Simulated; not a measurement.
The numbers below are computed, except where a source is named.
Species: Md. Configuration: [Rn] 5f13 7s2.

Code: a radial shooting solver on a logarithmic mesh with Libxc functionals. Model: Dirac Kohn-Sham, PBEsol, spin-unpolarised, spherical densities, finite nucleus; open shells fill j = l - 1/2 first; Fermi nuclear charge, rms radius 5.89 fm (estimated from 0.836 A^(1/3) + 0.57 fm).

Energy parts (hartree):
total: -35802.8573
kinetic: 46405.8679
electron-nucleus: -94830.1130
Hartree: 13185.0064
exchange-correlation: -563.6186

Orbitals (lengths in bohr, moments of r in powers of bohr; r(max) is where P^2 peaks):
orbital  occ.  eigenvalue (hartree)       <r^4>    r(max)  small-component weight
1s1/2       2             -5355.070   1.174e-07  0.006781                1.59e-01
2s1/2       2             -1037.490  0.00001512   0.04185                3.82e-02
2p1/2       2             -1005.500   8.329e-06   0.02891                3.85e-02
2p3/2       4             -779.3034  0.00001881   0.03910                3.11e-02
3s1/2       2             -269.3382   0.0005371    0.1189                1.33e-02
3p1/2       2             -254.2923   0.0004453    0.1092                1.33e-02
3p3/2       4             -200.9184   0.0008034    0.1292                1.11e-02
3d3/2       4             -177.2002   0.0004958   0.09855                1.10e-02
3d5/2       6             -167.0222   0.0005825    0.1037                1.05e-02
4s1/2       2             -72.08209     0.01042    0.2634                5.00e-03
4p1/2       2             -65.02450     0.01032    0.2583                4.91e-03
4p3/2       4             -50.46749     0.01738    0.2960                4.07e-03
4d3/2       4             -39.32061     0.01727    0.2824                3.85e-03
4d5/2       6             -36.75090     0.01978    0.2928                3.66e-03
4f5/2       6             -22.05585     0.01816    0.2437                3.31e-03
4f7/2       8             -21.33766     0.01937    0.2481                3.23e-03
5s1/2       2             -16.57250      0.1680    0.5344                1.75e-03
5p1/2       2             -13.62793      0.1926    0.5444                1.65e-03
5p3/2       4              -9.81761      0.3300    0.6191                1.33e-03
5d3/2       4              -5.50761      0.5046    0.6538                1.10e-03
5d5/2       6              -4.94650      0.5911    0.6771                1.03e-03
6s1/2       2              -2.25527       4.207     1.121                4.19e-04
6p1/2       2              -1.37880       6.937     1.213                3.33e-04
6p3/2       4              -0.80800       16.02     1.440                2.21e-04
5f5/2       6              -0.23705       5.110    0.7974                5.51e-04
5f7/2       7              -0.15848       7.011    0.8150                5.16e-04
7s1/2       2              -0.15154       436.2     3.155                3.74e-05

The highest occupied level is 7s1/2 at -4.124 eV. Summed over all electrons, <r^2> = 86.15 bohr^2, which gives a Langevin (diamagnetic) susceptibility term of -68.2 x 10^-6 cm^3/mol. The density falls to 0.001 e/bohr^3 at r = 4.98 bohr. For comparison, the ionisation energy in NIST's Atomic Spectra Database is 6.6 eV (semi-empirical). In exact Kohn-Sham theory the highest level is minus the ionisation energy, but local and semilocal functionals leave it too shallow, through self-interaction and a potential that decays too fast; potentials with the right tail come closer. The electron density at the nucleus is 1.326e+07 e/bohr^3.

Beside tabulated values, note that spin-unpolarised runs miss the spin-polarisation part of the exchange energy of open shells.

The run behind this took 0.23 s on one thread (processor not recorded).
